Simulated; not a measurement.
The same hydrogenolysis along the group B, Ga, In.

Program: an electronic-structure code. Geometries: PBE0-D4/def2-TZVP. ΔE: electronic, gas phase. CCSD(T)/CBS is the MP2 limit (def2-TZVPP, def2-QZVPP) plus CCSD(T) − MP2 in def2-TZVPP, frozen cores. This one scheme is used for every species. Functionals use def2-TZVPP. def2 core potentials past Kr. For Ga, In, Se outer-core shells are correlated without core-valence functions, which leaves a few kJ/mol of doubt a bond. Scalar relativity is left out up to krypton. Each species was taken in one conformer, which may not be the lowest.

```csv
reaction,RPA@PBE/def2-TZVPP (kJ/mol)
`C[Se]BCl` + H₂ → `B[Se]C` + HCl,54
`C[Se][GaH][Cl]` + H₂ → `C[Se][GaH2]` + HCl,100
`C[Se][InH][Cl]` + H₂ → `C[Se][InH2]` + HCl,100
```

Give the CCSD(T)/CBS values in the same order. (Estimate.)

Computed: 60, 109, 113 kJ/mol.

Largest T1 diagnostic: 0.013, for `B[Se]C`.

Wall times of runs on species here: PBE0-D4/def2-TZVP vibrational analysis (8 runs), 0.15 s to 7.5 min each. They ran on 2 to 4 threads of various AMD EPYC and Arm Neoverse processors (where recorded), plus one NVIDIA H100 GPU for one of the runs. Some shared hosts and GPUs; development build.
